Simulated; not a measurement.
Starting geometry of a relaxation: AlBF4, start arrangement: trans-bent.

```xyz
6

Al     0.0678     0.0000    -0.9818
B      0.0678     0.0000     1.0682
F     -0.9112     1.3528    -1.6048
F     -0.9112    -1.3528    -1.6048
F      0.8433     1.0716     1.5617
F      0.8433    -1.0716     1.5617
```
Charge 0, spin multiplicity 1.

The numbers are results of PBE0-D3(BJ)/def2-TZVP, restricted, not measurements.

After 7 energy evaluations the energy has fallen by 304.4 kJ/mol and the network of the start is kept, and the end is planar, 5 bonds (1 Al with 3 neighbours, 1 B with 3 neighbours, 4 F with 1 neighbour), SMILES F[B](F)[Al]([F])[F]. The end point (C2v): very flat minimum (lowest mode 6i cm⁻¹; its symmetry is not resolved).

Final geometry:
```xyz
6

Al    -0.4302     0.0000    -0.9231
B      0.4726     0.0000     1.0154
F     -0.7857     1.4063    -1.6875
F     -0.7857    -1.4063    -1.6875
F      0.7644     1.1213     1.6415
F      0.7644    -1.1213     1.6415
```

Bonds are judged by distance (1.2 times the sum of covalent radii, 1.32 for bridging hydrogen, 1.5 where pieces are held stiffly; atoms across a flat four-ring of two O, N, S or halogen bridges, and doubly bridged s-block atoms, are not joined).
